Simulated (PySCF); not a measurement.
AlH2, SMILES [AlH2+], charge +1. Heavy atoms are numbered as in [AlH2+:1]. Hydrogens are named by the atom that carries them.

Coordinates come from a ωB97X-D3(BJ)/def2-TZVPD optimisation. The multiplicity is an assumed one; other spin states were not compared. The isomer is the one that the SMILES or the coordinates give; other isomers of the formula were not compared.

These are HF/def2-TZVPD run with PySCF values and carry that method's errors.

Mulliken values depend strongly on the basis, most of all with diffuse functions as here. ESP charges are fitted to the potential on shells at 1.4 to 2.0 van der Waals radii. Atomic charges (e), one atom of each kind:

```json
[
 {"atom": "Al1 (AlH2)", "IAO": "1.24", "Mulliken": "0.86", "meta-Löwdin": "1.06", "ESP fit": "1.31"},
 {"atom": "H on Al1", "IAO": "-0.12", "Mulliken": "0.07", "meta-Löwdin": "-0.03", "ESP fit": "-0.15"}
]
```
